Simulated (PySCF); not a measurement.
Someone meant to run HF/def2-SVP run with PySCF on Cl$_{3}$Ge, doublet, at a GFN2-xTB geometry.

The PySCF input:
```python
from pyscf import gto, scf

mol = gto.Mole()
mol.atom = '''
    Cl   -1.475620   -1.378687   -0.287449
    Ge    0.002188    0.015329    0.530817
    Cl   -0.450535    1.951272   -0.387835
    Cl    1.922035   -0.601438   -0.323900
'''
mol.basis = 'def2-svp'
mol.charge = 0
mol.spin = 1
mol.verbose = 4
mol.unit = 'Bohr'
mol.build()

mf = scf.UHF(mol)
mf.kernel()
mf.analyze()
```

It wrote (shortened):

```
PySCF version 2.14.0

[INPUT] verbose = 4
[INPUT] num. atoms = 4
[INPUT] num. electrons = 83
[INPUT] charge = 0
[INPUT] spin (= nelec alpha-beta = 2S) = 1
[INPUT] symmetry False subgroup None
[INPUT] Mole.unit = Bohr
[INPUT] Symbol           X                Y                Z      unit          X                Y                Z       unit  Magmom
[...]
nuclear repulsion = 993.891235082207
number of shells = 36
number of NR pGTOs = 182
number of NR cGTOs = 86
basis = def2-svp
ecp = {}

******** <class 'pyscf.scf.uhf.UHF'> ********
method = UHF
initial guess = minao
damping factor = 0
level_shift factor = 0
DIIS = <class 'pyscf.scf.diis.CDIIS'>
diis_start_cycle = 1
diis_space = 8
diis_damp = 0
SCF conv_tol = 1e-09
SCF conv_tol_grad = None
SCF max_cycles = 50
direct_scf = True
direct_scf_tol = 1e-13
number electrons alpha = 42  beta = 41
Set gradient conv threshold to 3.16228e-05
init E= -3465.39543262316

cycle= 1 E= -3446.39039689058  delta_E=   19  |g|= 0.578  |ddm|= 6.52
cycle= 2 E= -3446.45333779935  delta_E= -0.0629  |g|= 0.489  |ddm|= 3.31
cycle= 3 E= -3446.51422131478  delta_E= -0.0609  |g|= 0.0408  |ddm|= 1.05
cycle= 4 E= -3446.51548489379  delta_E= -0.00126  |g|= 0.0126  |ddm|= 0.258
cycle= 5 E= -3446.51572910303  delta_E= -0.000244  |g|= 0.00494  |ddm|= 0.176
cycle= 6 E= -3446.51578067034  delta_E= -5.16e-05  |g|= 0.0017  |ddm|= 0.0883
cycle= 7 E= -3446.51578730699  delta_E= -6.64e-06  |g|= 0.000613  |ddm|= 0.036
cycle= 8 E= -3446.51578788935  delta_E= -5.82e-07  |g|= 0.000189  |ddm|= 0.00959
cycle= 9 E= -3446.51578793981  delta_E= -5.05e-08  |g|= 4.97e-05  |ddm|= 0.00208
cycle= 10 E= -3446.5157879437  delta_E= -3.89e-09  |g|= 1.78e-05  |ddm|= 0.000317
cycle= 11 E= -3446.51578794435  delta_E= -6.55e-10  |g|= 5.47e-06  |ddm|= 0.000144
Extra cycle  E= -3446.5157879444  delta_E= -5.28e-11  |g|= 3.73e-06  |ddm|= 3.15e-05
converged SCF energy = -3446.5157879444  <S^2> = 0.75373951  2S+1 = 2.003736
**** SCF Summaries ****
Total Energy =                       -3446.515787944402746
Nuclear Repulsion Energy =             993.891235082207004
One-electron Energy =                -6752.145169722550236
Two-electron Energy =                 2311.738146695940031
Two-electron Coulomb Energy =         2474.554005088080885
DFT Exchange-Correlation Energy =     -162.815858392140854
**** MO energy ****
                             alpha | beta                alpha | beta
[...]
[...]
spin_pop of  1 Ge 3dyz      0.00001
spin_pop of  1 Ge 3dz^2     0.00003
spin_pop of  1 Ge 3dxz      0.00001
spin_pop of  1 Ge 3dx2-y2   -0.00003
spin_pop of  1 Ge 4dxy     -0.00014
spin_pop of  1 Ge 4dyz     -0.00000
spin_pop of  1 Ge 4dz^2     0.00047
spin_pop of  1 Ge 4dxz     -0.00003
spin_pop of  1 Ge 4dx2-y2   -0.00018
spin_pop of  1 Ge 5dxy      0.00005
spin_pop of  1 Ge 5dyz     -0.00012
spin_pop of  1 Ge 5dz^2     0.01006
spin_pop of  1 Ge 5dxz     -0.00014
spin_pop of  1 Ge 5dx2-y2    0.00006
spin_pop of  2 Cl 1s        0.00000
spin_pop of  2 Cl 2s        0.00000
spin_pop of  2 Cl 3s        0.00607
spin_pop of  2 Cl 4s        0.00077
spin_pop of  2 Cl 2px      -0.00000
spin_pop of  2 Cl 2py       0.00000
spin_pop of  2 Cl 2pz       0.00000
spin_pop of  2 Cl 3px       0.00090
spin_pop of  2 Cl 3py       0.00276
spin_pop of  2 Cl 3pz       0.07061
spin_pop of  2 Cl 4px       0.00021
spin_pop of  2 Cl 4py       0.00033
spin_pop of  2 Cl 4pz       0.00561
spin_pop of  2 Cl 3dxy     -0.00057
spin_pop of  2 Cl 3dyz      0.00178
spin_pop of  2 Cl 3dz^2     0.00499
spin_pop of  2 Cl 3dxz      0.00025
spin_pop of  2 Cl 3dx2-y2   -0.00042
spin_pop of  3 Cl 1s        0.00000
spin_pop of  3 Cl 2s        0.00000
spin_pop of  3 Cl 3s        0.00607
spin_pop of  3 Cl 4s        0.00077
spin_pop of  3 Cl 2px       0.00000
spin_pop of  3 Cl 2py      -0.00000
spin_pop of  3 Cl 2pz       0.00000
spin_pop of  3 Cl 3px       0.00188
spin_pop of  3 Cl 3py       0.00074
spin_pop of  3 Cl 3pz       0.07165
spin_pop of  3 Cl 4px       0.00028
spin_pop of  3 Cl 4py       0.00020
spin_pop of  3 Cl 4pz       0.00567
spin_pop of  3 Cl 3dxy     -0.00048
spin_pop of  3 Cl 3dyz      0.00011
spin_pop of  3 Cl 3dz^2     0.00572
spin_pop of  3 Cl 3dxz      0.00111
spin_pop of  3 Cl 3dx2-y2   -0.00042
 ** Mulliken Spin Density (per atom)  **
spin density of  0 Cl =      0.09330
spin density of  1 Ge =      0.72009
spin density of  2 Cl =      0.09330
spin density of  3 Cl =      0.09330
 ** Mulliken pop alpha/beta on meta-lowdin orthogonal AOs **
 ** Mulliken pop       alpha | beta **
In total            42.00000 | 41.00000
 ** Mulliken atomic charges   ( Nelec_alpha | Nelec_beta ) **
charge of  0Cl =     -0.27716  (     8.68523      8.59193 )
charge of  1Ge =      0.83148  (    15.94431     15.22422 )
charge of  2Cl =     -0.27716  (     8.68523      8.59193 )
charge of  3Cl =     -0.27716  (     8.68523      8.59193 )
Dipole moment(X, Y, Z, Debye): -0.00252, -0.01767, -0.61193
```

### Question
What went wrong, and how is it mended?

### Answer
unit='Bohr' was typed over coordinates in ångström. The run ends without an error, but with the wrong result: -3446.51579 Eh against -3453.27232 Eh for the correct input (6.76 Eh). Signs: nuclear repulsion 993.89 Eh in place of 525.94 Eh; <S^2> 0.75 in place of 0.76. Mend: drop the unit.
```diff
 mol.spin = 1
-mol.unit = 'Bohr'
 mol.build()
```
